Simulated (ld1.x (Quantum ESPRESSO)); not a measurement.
**Ge (Z = 32): PAW pseudisation with PBE, scalar-relativistic reference atom.**

ld1.x (Quantum ESPRESSO) 7.5 was run on this input:

```
&input
   title='Ge', zed=32., rel=1, dft='PBE', iswitch=3,
   config='[Ar] 3d10 4s1.5 4p2.5',
   nld=3, rlderiv=2.25, eminld=-11.0, emaxld=5.0, deld=0.04
 /
 &inputp
   pseudotype=3, lpaw=.true., tm=.true., lloc=-1, rcloc=1.80,
   nlcc=.true., new_core_ps=.true., rcore=0.50,
   which_augfun='PSQ', rmatch_augfun=0.70,
   file_pseudopw='Ge.UPF', file_wfcaegen='ae.wfc', file_wfcncgen='nc.wfc', file_beta='beta', file_chi='chi', file_wfcusgen='us.wfc'
 /
6
4S  1  0   1.50   0.00  1.70  2.05  0.0
4S  1  0   0.00   1.50  1.70  2.05  0.0
3P  2  1   6.00   0.00  0.90  1.10  0.0
4P  3  1   2.50   0.00  0.90  1.10  0.0
3D  3  2  10.00   0.00  0.75  1.00  0.0
3D  3  2   0.00   0.05  0.75  1.00  0.0
 &test
   configts(1)='3p6 3d10 4s1.5 4p2.5'
 /
```

Command:

```bash
ld1.x < Ge.in > Ge.out
```

Output (shortened: banner, matrices, multipoles, cross overlaps and the repeated all-electron block are left out):

```
[... start of the log left out ...]
     s(3D/3D) =  1.000000  <r> =   0.7353  <r2> =    0.6937  r(max) =   0.5012
     s(4S/4S) =  1.000000  <r> =   2.0997  <r2> =    5.0972  r(max) =   1.7277
     s(4P/4P) =  1.000000  <r> =   2.8388  <r2> =    9.6091  r(max) =   2.1908

     ------------------------ End of All-electron run ------------------------

     --------------------- Generating PAW atomic setup --------------------

      Generating local potential from pseudized AE potential:
      Matching radius rcloc =   1.8000

      Local pseudo, rcloc= 1.794 Estimated cut-off energy=     7.55 Ry

      Computing core charge for nlcc:

       r > 0.50 : true rho core
      Core charge pseudized with two Bessel functions
      Integrated core pseudo-charge :   3.07
      Wfc-us  4S rcutus= 2.032  Estimated cut-off energy=    11.30 Ry
      Wfc-us  4S rcutus= 2.032  Estimated cut-off energy=    18.17 Ry
      Wfc-us  3P rcutus= 1.088  Estimated cut-off energy=    71.56 Ry
      Wfc-us  4P rcutus= 1.088  Estimated cut-off energy=   134.64 Ry
      Wfc-us  3D rcutus= 1.009  Estimated cut-off energy=   114.33 Ry
      Wfc-us  3D rcutus= 1.009  Estimated cut-off energy=   143.09 Ry

     Required augmentation: PSQ   radius:    0.700000

     Q pseudized with Bessel functions
     Expected ecutrho=     809.4289 due to l1=  2   l2=  2

 %%%%%%%%%%%%%%%%%%%%%%%%%%%%%%%%%%%%%%%%%%%%%%%%%%%%%%%%%%%%%%%%%%%%%%%%%%%%%%
     Error in routine new_paw_hamiltonian (1):
     negative rho
 %%%%%%%%%%%%%%%%%%%%%%%%%%%%%%%%%%%%%%%%%%%%%%%%%%%%%%%%%%%%%%%%%%%%%%%%%%%%%%

     stopping ...
```

The run stopped because the spherical valence density built from the smooth waves and the augmentation charge turned negative at some radius.

The run took about 0.68 s on one core of a shared server CPU.
